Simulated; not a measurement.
Results of a calculation; reference values are marked as such.
Task: Es I, configuration [Rn] 5f11 7p2 (not the ground configuration). Level of theory: Dirac Kohn-Sham, exchange-only LDA, spin-unpolarised, spherical densities, point nucleus; open shells fill j = l - 1/2 first (a radial shooting solver on a logarithmic mesh with Libxc functionals). Some entries of the table are withheld. Estimate them.

| orbital | occ. | eigenvalue (eV) | <1/r> (bohr^-1) |
|---|---|---|---|
| 1s1/2 | 2 | -138870.6 | 141.8 |
| 2s1/2 | 2 | -26685.26 | 36.45 |
| 2p1/2 | 2 | -25782.69 | 36.27 |
| 2p3/2 | 4 | -20230.90 | 24.82 |
| 3s1/2 | 2 | -6888.290 | 13.11 |
| 3p1/2 | 2 | -6479.786 | (1) |
| 3p3/2 | 4 | -5175.990 | (2) |
| 3d3/2 | 4 | -4551.491 | 9.843 |
| 3d5/2 | 6 | -4299.324 | 9.282 |
| 4s1/2 | 2 | -1826.134 | 5.619 |
| 4p1/2 | 2 | -1638.717 | 5.498 |
| 4p3/2 | 4 | -1286.169 | 4.451 |
| 4d3/2 | 4 | (3) | 4.280 |
| 4d5/2 | 6 | (4) | 4.082 |
| 4f5/2 | 6 | -548.2747 | 3.842 |
| 4f7/2 | 8 | -530.9372 | 3.768 |
| 5s1/2 | 2 | (5) | 2.549 |
| 5p1/2 | 2 | -341.7041 | 2.432 |
| 5p3/2 | 4 | -250.6821 | 2.030 |
| 5d3/2 | 4 | -139.8122 | 1.810 |
| 5d5/2 | 6 | -126.3625 | 1.730 |
| 6s1/2 | 2 | -59.2940 | 1.054 |
| 6p1/2 | 2 | -36.7610 | 0.9303 |
| 6p3/2 | 4 | -22.9539 | 0.7515 |
| 5f5/2 | 6 | -6.6455 | 1.187 |
| 5f7/2 | 5 | -4.8712 | 1.144 |
| 7s1/2 | 0 | -4.8602 | 0.3379 |
| 6d3/2 | 0 | -1.9292 | 0.4118 |
| 7p1/2 | 2 | -1.8063 | (6) |
| 6d5/2 | 0 | -1.4232 | 0.3710 |
| 7p3/2 | 0 | -1.0904 | (7) |

Result: 
(1) 3p1/2 <1/r> (bohr^-1): 12.98
(2) 3p3/2 <1/r> (bohr^-1): 9.936
(3) 4d3/2 eigenvalue (eV): -995.0711
(4) 4d5/2 eigenvalue (eV): -932.2486
(5) 5s1/2 eigenvalue (eV): -418.4047
(6) 7p1/2 <1/r> (bohr^-1): 0.2457
(7) 7p3/2 <1/r> (bohr^-1): 0.1980

Time and hardware: the calculation behind this took 0.34 s of wall time on one thread (processor not recorded).
